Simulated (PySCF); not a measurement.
How the electrostatic solvation energy scales with the dielectric constant

System: B(H)(NMe2)(SMe) (C3H10BNS), singlet, geometry from GFN2-xTB. Level: PBE/6-31G in PySCF. Sums are taken with unrounded values, so a last digit can differ.

IEF-PCM at a fixed geometry gives E(solvent) - E(gas) = -4.96 kcal/mol in dimethylsulfoxide (ε = 46.826). Other solvents: acetonitrile (ε = 35.688), methanol (ε = 32.613), 2-propanol (ε = 19.264).

Question: Estimate the other solvents by scaling with f(ε) = (ε - 1)/(2ε + 1) (Onsager, for a dipole).

Answer: f = 0.4842 for dimethylsulfoxide; each estimate is -4.96 × f(ε)/0.4842.
| solvent | f(ε) | estimate (kcal/mol) | IEF-PCM run (kcal/mol) |
|---|---|---|---|
| acetonitrile | 0.4793 | -4.91 | -4.90 |
| methanol | 0.4774 | -4.89 | -4.88 |
| 2-propanol | 0.4621 | -4.73 | -4.70 |
The scaling leaves out higher multipoles, the cavity's shape and the solute's polarisation. Cavity and dispersion terms are in neither column.
